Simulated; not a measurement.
Reactions of CH$_{7}$NSeSi, SMILES `N[SiH2]C[SeH]`.

Isolated molecules relaxed with PBE0-D4/def2-TZVP; ΔE leaves out vibrations. CCSD(T)/CBS adds triple-zeta CCSD(T) − MP2 to the extrapolated MP2 energy (def2 sets, frozen cores). This one scheme is used for every species. DFT in def2-TZVPP. B3LYP here is the variant with VWN-RPA as its local correlation; programs differ in this. def2 core potentials past Kr. For Ge, Se, Sn outer-core shells are correlated without core-valence functions, which leaves a few kJ/mol of doubt a bond. Scalar relativity is left out up to krypton. Each species was taken in one conformer, which may not be the lowest.

| reaction | HF/CBS(def2) (eV) | PBE0-D4 (eV) | B3LYP-D4 (eV) | CCSD(T)/CBS(def2) (eV) |
| --- | --- | --- | --- | --- |
| `N[SiH2]C[SeH]` + `N=[C](O)[GeH3]` → `[SiH3]C[SeH]` + `N=[C](O)[GeH2][NH2]` | 0.51 | 0.53 | 0.54 | 0.52 |
| `N[SiH2]C[SeH]` + `[NH2][Sn]([F])([F])[F]` → `[NH2][Sn]([F])([F])[SeH]` + `N[SiH2]CF` | 0.24 | 0.25 | 0.23 | 0.37 |
| `N[SiH2]C[SeH]` + `NB(F)F` → `NB(F)[SeH]` + `N[SiH2]CF` | 1.69 | 1.62 | 1.62 | 1.70 |
| `N[SiH2]C[SeH]` → `NC([SiH3])[SeH]` | 1.58 | 1.43 | 1.45 | 1.50 |
| `N[SiH2]C[SeH]` → `C[SeH]` + `N[SiH]` | 1.50 | 1.75 | 1.58 | 1.70 |
| `N[SiH2]C[SeH]` + `O[SiH2]F` → `F[SiH2]OC[SeH]` + `N[SiH3]` | 0.88 | 0.99 | 0.91 | 1.04 |
| `N[SiH2]C[SeH]` + `BCN=C` → `BC/N=C/[SeH]` + `C[SiH2]N` | -0.15 | -0.21 | -0.21 | -0.14 |
| `N[SiH2]C[SeH]` + `BC#N` → `B[SiH2]N` + `N#CC[SeH]` | 1.05 | 1.01 | 1.07 | 1.12 |
| `N[SiH2]C[SeH]` + `CCCF` → `N[SiH2]CCF` + `CC[SeH]` | 0.08 | 0.11 | 0.11 | 0.12 |
| `N[SiH2]C[SeH]` → `NC[SeH]` + `[SiH2]` | 3.58 | 3.87 | 3.72 | 3.83 |

Largest T1 diagnostic: 0.015, for `N[SiH]`.

Wall-clock times of runs on species here (3 to 13 atoms): PBE0-D4/def2-TZVPP single point (26 runs), 0.25 to 3.9 s each; B3LYP-D4/def2-TZVPP single point (26 runs), 0.3 to 6 s each; PBE0-D4/def2-TZVP relaxation (26 runs), 1.3 to 52 s each; PBE0-D4/def2-TZVP vibrational analysis (20 runs), 0.9 s to 2.4 min each; CCSD(T)/def2-TZVPP single point (26 runs), 0.35 s to 4.6 min each. They ran on 2 to 4 threads of various AMD EPYC, Arm Neoverse and Intel Xeon processors (where recorded). Some hosts were shared with other jobs. The program was a development build.
